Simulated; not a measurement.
System: C4H14Si2, charge 0, multiplicity 1. SMILES: C[Si](C)(C)C[SiH3]
Structure (B3LYP-D3(BJ)/def2-TZVP minimum search):
```
Si
C 1 1.8781
H 2 1.0918 1 111.60
H 2 1.0926 3 107.74 1 -121.85
H 2 1.0926 3 107.62 4 -115.86
C 1 1.8782 2 109.74 3 -57.88
H 6 1.0918 1 111.61 2 57.68
H 6 1.0926 7 107.74 1 121.85
H 6 1.0926 7 107.62 8 115.86
C 1 1.8791 2 109.44 3 -177.98
H 10 1.0925 1 111.19 2 -59.84
H 10 1.0925 11 107.71 1 122.05
H 10 1.0927 11 107.73 12 115.96
C 1 1.8859 2 109.64 3 62.61
H 14 1.0953 1 108.42 2 61.95
H 14 1.0953 15 106.37 1 -116.42
Si 14 1.8714 15 108.18 16 -116.01
H 17 1.4835 14 110.75 15 177.54
H 17 1.4836 18 107.92 7 -81.91
H 17 1.4844 18 107.88 19 -116.31
```

Property: vertical triplet-singlet gap (E(triplet) - E(singlet); each state is the SCF solution reached for its spin), in kcal/mol. Cores are frozen in the correlated levels unless marked. UHF or UKS for open shells. No spin-orbit coupling. No relativistic terms. 

```tsv
level	program	vertical triplet-singlet gap (kcal/mol)
HF/aug-cc-pV(D+d)Z	unnamed code	163.7
HF/aug-cc-pV(T+d)Z	unnamed code	162.4
SVWN5/def2-TZVPD	unnamed code	149.5
PBE/def2-TZVPD	unnamed code	151.3
r2SCAN/def2-TZVPD	unnamed code	158.8
B3LYP/def2-TZVPD	unnamed code	161.4
PBE0/def2-TZVPD	unnamed code	163.4
BHLYP/def2-TZVPD	unnamed code	171.3
CAM-B3LYP/def2-TZVPD	unnamed code	170.8
wB97M-V/def2-TZVPD	unnamed code	175.1
wB97X-V/def2-TZVPD	unnamed code	178.1
B2PLYP/def2-TZVPD	unnamed code	168.0
MP2/aug-cc-pV(D+d)Z	unnamed code	174.3
RI-MP2/aug-cc-pV(T+d)Z	unnamed code	176.3
SCS-MP2/aug-cc-pV(D+d)Z	unnamed code	175.7
CCSD/aug-cc-pV(D+d)Z	unnamed code	169.0
CCSD(T)/aug-cc-pV(D+d)Z	unnamed code	167.0
```
